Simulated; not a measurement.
The numbers below are computed, except where a source is named.
All-electron atom: Ts I in [Rn] 5f14 6d10 7s1 7p5 7d1 (a chosen configuration; the ground configuration is not known). Level of theory: scalar-relativistic Kohn-Sham, SCAN, spin-polarised, spherical densities, finite nucleus; open shells are filled with parallel spins first (spin-orbit coupling, left out, can overturn this in heavy ions); meta-GGA in the generalised Kohn-Sham scheme; Fermi nuclear charge, rms radius 6.13 fm (estimated from 0.836 A^(1/3) + 0.57 fm) (a radial shooting solver on a logarithmic mesh with Libxc functionals).

Local quantities along the radius. ELF = 1/(1 + alpha^2) is the electron localisation function; alpha = (tau - tau_W)/tau_unif compares the Pauli kinetic energy density with that of the uniform gas (summed over spins); 4 pi r^2 rho is in e/bohr. tau is taken from the large components.

r (bohr)	ELF	alpha	4 pi r^2 rho
0.0005125	1.000	0.009646	48.50
0.0006111	1.000	0.01108	57.73
0.0007287	1.000	0.01285	68.24
0.000869	1.000	0.01510	80.05
0.001036	1.000	0.01796	93.13
0.001236	1.000	0.02170	107.3
0.001473	0.999	0.02668	122.4
0.001743	0.999	0.03309	137.1
0.002078	0.998	0.04242	152.4
0.002478	0.997	0.05583	166.5
0.002955	0.994	0.07570	178.6
0.003524	0.989	0.1061	187.3
0.004202	0.977	0.1543	191.7
0.005011	0.949	0.2327	190.9
0.005975	0.884	0.3619	185.1
0.007124	0.755	0.5698	175.4
0.008496	0.569	0.8710	164.7
0.01013	0.403	1.218	156.9
0.01208	0.333	1.415	156.6
0.0144	0.369	1.308	167.5
0.01718	0.496	1.009	189.6
0.02048	0.648	0.7377	217.7
0.02442	0.742	0.5899	241.4
0.02889	0.756	0.5687	249.7
0.03445	0.677	0.6899	238.4
0.04108	0.501	0.9989	214.5
0.04899	0.358	1.338	197.2
0.05841	0.388	1.256	203.6
0.06965	0.559	0.8876	230.4
0.08306	0.685	0.6777	249.9
0.09904	0.655	0.7260	235.5
0.1181	0.462	1.080	196.4
0.1408	0.344	1.381	172.8
0.1679	0.486	1.027	183.9
0.2002	0.674	0.6953	197.6
0.2388	0.675	0.6932	172.3
0.2847	0.457	1.091	119.6
0.3395	0.295	1.546	86.31
0.4049	0.476	1.049	84.52
0.4789	0.649	0.7352	86.19
0.5711	0.603	0.8114	72.04
0.681	0.464	1.074	51.38
0.812	0.438	1.134	37.12
0.9683	0.532	0.9370	28.60
1.155	0.579	0.8522	21.20
1.377	0.496	1.008	14.19
1.642	0.404	1.216	9.044
1.958	0.391	1.247	5.932
2.334	0.510	0.9801	4.060
2.784	0.572	0.8653	2.636
3.319	0.470	1.061	1.495
3.958	0.251	1.728	0.7319
4.72	0.064	3.826	0.3312
5.628	0.034	5.362	0.1763
6.711	0.043	4.724	0.1256
7.939	0.052	4.283	0.1013
9.467	0.048	4.453	0.07608
11.29	0.034	5.303	0.04871
13.46	0.018	7.381	0.02486
16.05	0.006	12.42	0.009552
19.14	0.001	26.08	0.002632
22.82	0.000	69.78	0.0005044

On this mesh the ELF has minima near r = 0.012, 0.049, 0.14, 0.34, 0.81, 2.0 bohr, which separate the shells, and maxima near 0.029 (0.76), 0.083 (0.69), 0.24 (0.68), 0.48 (0.65), 1.2 (0.58), 2.8 (0.57).

Run time: the calculation behind this needed 0.48 s (wall time) on one thread of Arm Neoverse V2. The host was shared, so the time is rough.
